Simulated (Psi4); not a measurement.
ClO, charge +1, triplet, at a GFN2-xTB geometry (a state made from the parent by changing its charge; the spin is typed, not shown lowest). Base run: TPSS/def2-SV(P) (Psi4).

Psi4 was given this input:
```
memory 2 GB

molecule mol {
1 3
  Cl   -0.000000   -0.000000   -0.463141
  O     0.000000    0.000000    0.984174
}

set basis def2-sv(p)
set reference uks

energy('tpss')
print_variables()
```

Variants of this job, named by their change:

```json
[
 {"change": "base", "E (Eh)": "-534.72338", "SCF-reference <S^2>": "2.004"},
 {"change": "functional = hf (with energy('scf'))", "E (Eh)": "-533.64641", "SCF-reference <S^2>": "2.038"},
 {"change": "functional = wb97x-v", "E (Eh)": "-534.58737", "SCF-reference <S^2>": "2.008"},
 {"change": "functional = revpbe", "E (Eh)": "-534.59534", "SCF-reference <S^2>": "2.003"},
 {"change": "functional = svwn", "E (Eh)": "-533.15958", "SCF-reference <S^2>": "2.002"},
 {"change": "functional = b3lyp", "E (Eh)": "-534.69941", "SCF-reference <S^2>": "2.007"},
 {"change": "functional = cam-b3lyp", "E (Eh)": "-534.67294", "SCF-reference <S^2>": "2.008"},
 {"change": "functional = pbe0-dh", "E (Eh)": "-534.41797", "SCF-reference <S^2>": "2.015"},
 {"change": "functional = r2scan", "E (Eh)": "-534.62341", "SCF-reference <S^2>": "2.008"},
 {"change": "functional = wb97m-v", "E (Eh)": "-534.64279", "SCF-reference <S^2>": "2.007"},
 {"change": "functional = pbe", "E (Eh)": "-534.43656", "SCF-reference <S^2>": "2.003"},
 {"change": "functional = bhhlyp", "E (Eh)": "-534.64294", "SCF-reference <S^2>": "2.015"},
 {"change": "functional = bp86", "E (Eh)": "-534.73815", "SCF-reference <S^2>": "2.003"}
]
```

Absolute energies of different levels of theory aren't comparable as measures of quality.

Open shells are given as the SCF converged; they aren't shown to be the lowest states, and a large step between rows can be another state.
